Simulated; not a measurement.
B4C. Total charge 0; triplet. Geometry PBE0-D4/def2-SVP, that of the charge +1 doublet; atoms count from 1.

| atom | x (Å) | y (Å) | z (Å) |
| --- | --- | --- | --- |
| B1 | -0.821 | 1.317 | -0.218 |
| B2 | 0.126 | -1.185 | -0.019 |
| B3 | 1.433 | -0.416 | 0.480 |
| B4 | -1.097 | -0.245 | -0.397 |
| C5 | 0.359 | 0.529 | 0.154 |

The structure comes from a short search, and lower isomers may exist.

Estimate the Mulliken populations from the PBE0/def2-TZVP orbitals of the program.


```tsv
atom	charge (e)	spin (α − β)
B1	-0.06	0.85
B2	0.01	0.17
B3	-0.06	0.85
B4	0.01	0.17
C5	0.10	-0.03
```
Mulliken values and Mayer orders depend strongly on the basis.

Where does the spin sit?

Summed by element: B 2.03, C -0.03, of 2 unpaired in all. Largest on single atoms: B1 0.85, B3 0.85, B4 0.17.

And the Mayer bond orders between bonded heavy atoms (over 0.3)?

B1–B4 1.14 (1.60 Å); B1–C5 1.17 (1.47 Å); B2–B3 1.14 (1.60 Å); B2–B4 1.18 (1.59 Å); B2–C5 0.66 (1.74 Å); B3–C5 1.17 (1.47 Å); B4–C5 0.66 (1.74 Å).
